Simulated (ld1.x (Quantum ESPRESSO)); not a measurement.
U (Z = 92) TM: all-electron and pseudo phase curves

- Element: uranium (U)
- Generator: ld1.x (Quantum ESPRESSO) 7.5
- Type: norm-conserving Troullier–Martins (Kleinman–Bylander form)
- Functional: PBEsol
- Relativity: scalar-relativistic
- Frozen core: [Xe] 4f14 5d10 6s2
- Valence charge: 12
- Reference configuration: 5f3 6p6 6d1 7s2 7p0
- Partial waves: 7s (bound): rc 2.55 bohr; 6p (bound): rc 2.90 bohr; 6d (bound): rc 0.95 bohr; 5f (bound): rc 1.15 bohr
- Local potential: all-electron potential smoothed inside 2.80 bohr (lloc = -1)
- Core correction: none

The phase is arctan(r·u′/u) with u = r·R(r), unwrapped; energies in Ry, scanned from -4 to 5 Ry. A pole is an energy at which the radial function vanishes at the test radius. The pseudo phase is shifted by a multiple of π to meet the all-electron one at the reference energy, and phase errors are pseudo minus all-electron; the curves can meet again beyond the range given. Levels narrower than the energy grid can be missing from the lists of poles. Where the grid stepped over a known ghost or core level, its pole and its step of π were put in at the level’s energy.

```csv
channel,radius (bohr),reference energy (Ry),"poles, all-electron","poles, pseudo",unbroken range about the reference energy with phases within 0.05 rad,phase error 1 Ry above the reference energy (rad)
s,3.15,-0.31,"-3.48, 2.09","-1.56, 2.19",-1.2 to 3.5,+0.021
p,3.15,-1.71,"-1.52, 3.75",-1.52,below -0.1,+0.018
d,3.15,-0.17,0.73,"-1.44, 0.74",-1.4 to 2.4,+0.005
f,3.15,-0.25,"-0.15, 3.60","-0.15, 4.12",below 1.0,+0.025
```

Note: ghost states, extra bound levels that the all-electron valence spectrum of the same l lacks: s at -21.7 eV, d at -19.6 eV. A true bound ghost makes a file unfit for plane-wave use. The 6d radius (0.95 bohr) lies inside the outermost node of the all-electron wave (1.07 bohr), which a nodeless pseudo-wave cannot match soundly.

Phases in the s channel:

```csv
E (Ry),all-electron,pseudo
-4.00,1.363,1.387
-3.52,-1.397,1.370
-3.04,-1.749,1.348
-2.56,-1.787,1.314
-2.08,-1.827,1.253
-1.60,-1.885,-1.141
-1.12,-1.985,-1.952
-0.64,-2.220,-2.212
-0.16,-3.022,-3.018
0.32,-4.131,-4.106
0.80,-4.473,-4.452
1.28,-4.604,-4.588
1.76,-4.676,-4.664
2.24,-4.727,-4.718
2.72,-4.769,-4.768
3.20,-4.811,-4.830
3.68,-4.860,-4.966
4.16,-4.931,-6.433
4.64,-5.063,-7.688
```

The phases are scanned on a grid, which can step over a narrow ghost, so a range of agreement may be shorter than given.

Run time: the run behind this took 6.9 s (wall time) on one thread (processor not recorded).
